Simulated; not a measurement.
Species: At13+. Configuration: [Xe] 4f14 5d4.

Calculated with a radial shooting solver on a logarithmic mesh with Libxc functionals: Dirac Kohn-Sham, BLYP, spin-unpolarised, spherical densities, finite nucleus; open shells fill j = l - 1/2 first; Fermi nuclear charge, rms radius 5.5391 fm.

Energy parts (eV):
total: -622303.47
kinetic: 733950.15
electron-nucleus: -1565530.58
Hartree: 220379.85
exchange-correlation: -11102.89

Orbitals (lengths in bohr, moments of r in powers of bohr; r(90%) holds 90 % of the orbital's charge):
| orbital | occ. | eigenvalue (eV) | <1/r> | <r^4> | r(90%) |
|---|---|---|---|---|---|
| 1s1/2 | 2 | -95920.50 | 107.1 | 2.957e-07 | 0.0281 |
| 2s1/2 | 2 | -17571.35 | 26.67 | 0.00004168 | 0.100 |
| 2p1/2 | 2 | -16917.06 | 26.64 | 0.00002433 | 0.0872 |
| 2p3/2 | 4 | -14316.49 | 20.80 | 0.00004099 | 0.0995 |
| 3s1/2 | 2 | -4464.971 | 9.769 | 0.001495 | 0.244 |
| 3p1/2 | 2 | -4166.521 | 9.684 | 0.001285 | 0.235 |
| 3p3/2 | 4 | -3579.987 | 8.152 | 0.001883 | 0.259 |
| 3d3/2 | 4 | -3090.756 | 8.054 | 0.001220 | 0.233 |
| 3d5/2 | 6 | -2967.335 | 7.722 | 0.001365 | 0.239 |
| 4s1/2 | 2 | -1229.329 | 4.169 | 0.03179 | 0.520 |
| 4p1/2 | 2 | -1097.892 | 4.061 | 0.03307 | 0.526 |
| 4p3/2 | 4 | -950.9233 | 3.533 | 0.04727 | 0.575 |
| 4d3/2 | 4 | -736.9505 | 3.344 | 0.05242 | 0.593 |
| 4d5/2 | 6 | -709.4574 | 3.228 | 0.05808 | 0.608 |
| 4f5/2 | 6 | -430.3141 | 2.926 | 0.07336 | 0.644 |
| 4f7/2 | 8 | -423.7088 | 2.882 | 0.07719 | 0.653 |
| 5s1/2 | 2 | -408.7871 | 1.829 | 0.5994 | 1.08 |
| 5p1/2 | 2 | -359.9189 | 1.728 | 0.7283 | 1.14 |
| 5p3/2 | 4 | -326.3964 | 1.550 | 1.002 | 1.23 |
| 5d3/2 | 4 | -252.4203 | 1.366 | 1.592 | 1.39 |
| 5d5/2 | 0 | -247.0248 | 1.331 | 1.729 | 1.42 |

The highest occupied level is 5d3/2 at -252.42 eV. The electron density at the nucleus is 3.505e+06 e/bohr^3.

Timing: the run behind this took 0.16 s (wall time) on one thread (processor not recorded).
